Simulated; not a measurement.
Species: Xe. Configuration: [Kr] 4d9 5s2 5p6 5d1 (not the ground configuration). All-electron calculation, Dirac Kohn-Sham, LDA (Slater exchange, Perdew-Wang correlation), spin-unpolarised, spherical densities, finite nucleus; open shells fill j = l - 1/2 first; Fermi nuclear charge, rms radius 4.7859 fm. Program: a radial shooting solver on a logarithmic mesh with Libxc functionals.

Unscreened Slater integrals over Kohn-Sham orbitals (hartree). Large and small components are both included. Empty in this configuration: 6s1/2.

| integral | value |
|---|---|
| F0(5d3/2,5d3/2) | 0.15078 |
| F2(5d3/2,5d3/2) | 0.066263 |
| F0(5d3/2,5p3/2) | 0.21061 |
| F2(5d3/2,5p3/2) | 0.069819 |
| G1(5d3/2,5p3/2) | 0.068520 |
| G3(5d3/2,5p3/2) | 0.041003 |
| F0(5d3/2,5p1/2) | 0.21193 |
| G1(5d3/2,5p1/2) | 0.063162 |
| F0(5d3/2,5s1/2) | 0.21554 |
| G2(5d3/2,5s1/2) | 0.034870 |
| F0(5d3/2,6s1/2) | 0.15249 |
| G2(5d3/2,6s1/2) | 0.063320 |
| F0(5p3/2,5p3/2) | 0.41769 |
| F2(5p3/2,5p3/2) | 0.22253 |
| F0(5p3/2,5p1/2) | 0.42722 |
| G2(5p3/2,5p1/2) | 0.22655 |
| F0(5p3/2,5s1/2) | 0.45518 |
| G1(5p3/2,5s1/2) | 0.29564 |
| F0(5p3/2,6s1/2) | 0.19951 |
| G1(5p3/2,6s1/2) | 0.014652 |
| F0(5p1/2,5p1/2) | 0.43760 |
| F0(5p1/2,5s1/2) | 0.46824 |
| G1(5p1/2,5s1/2) | 0.31456 |
| F0(5p1/2,6s1/2) | 0.20033 |
| G1(5p1/2,6s1/2) | 0.012520 |
| F0(5s1/2,5s1/2) | 0.50757 |
| F0(5s1/2,6s1/2) | 0.20268 |
| G0(5s1/2,6s1/2) | 0.0068536 |
| F0(6s1/2,6s1/2) | 0.15713 |

The run behind this took 0.22 s of wall time on one thread of Arm Neoverse N1. The host was shared with other jobs.
